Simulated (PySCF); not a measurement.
## SMILES [CH3][Cd][CH3], C$_{2}$H$_{6}$Cd: shieldings with and without spin–orbit coupling

Geometry:
```tsv
atom	x (Å)	y (Å)	z (Å)
Cd1	0.024	-0.015	-0.003
C2	0.006	-0.033	2.112
H3	-0.456	0.886	2.505
H4	1.026	-0.101	2.520
H5	-0.569	-0.891	2.495
C6	0.026	0.015	-2.118
H7	-1.003	0.001	-2.511
H8	0.558	-0.856	-2.529
H9	0.520	0.924	-2.497
```

Calculated values (PySCF 2.14 with density-fitted X2C routines): GIAO shieldings, PBE/x2c-SVPall-2c (x2c-SVPall-2c with s functions decontracted on Cd), isolated molecule, finite nuclei, structure from PBE0-D3(BJ)/def2-SVP.

Equivalent atoms are averaged.

Isotropic shieldings, spin-free X2C:
```
            atoms  σ (ppm)
              Cd1     2946
            C2/C6    194.6
H3/H4/H5/H7/H8/H9    31.50
```

Q: Give the shieldings of the two-component calculation and the changes.

A: 
| atoms | place against the nearest atom past Zn | spin change | σ, full (ppm) |
| --- | --- | --- | --- |
| Cd1 | itself | +664 | 3610 |
| C2/C6 | bonded | -11.8 | 182.8 |
| H3/H4/H5/H7/H8/H9 | 2 bonds away | -0.06 | 31.44 |

Spin change: spin–orbit X2C less spin-free X2C; at a heavy nucleus it also holds the spin-dependent field terms, which shield all compounds of the element alike (a few ppm at F already). Among H and C the largest spin change is at C2/C6 (bonded): deshielded by 11.8 ppm, so its chemical shift rises against a spin-free estimate.

Q: How much does spin–orbit coupling lower the total energy, and what happens to the HOMO–LUMO gap?

A: With screened-nuclear spin–orbit coupling the energy falls by 16.4 eV, nearly all of it in the cores of the heavy atoms; the gap goes from 5.05 to 4.99 eV.

Of two timed runs behind this (inputs of 9 atoms), the shorter took 7.9 s of wall time and the longer 20 s, on one thread of Intel Xeon 6975P-C. The hosts were shared with other jobs, which can slow a run.
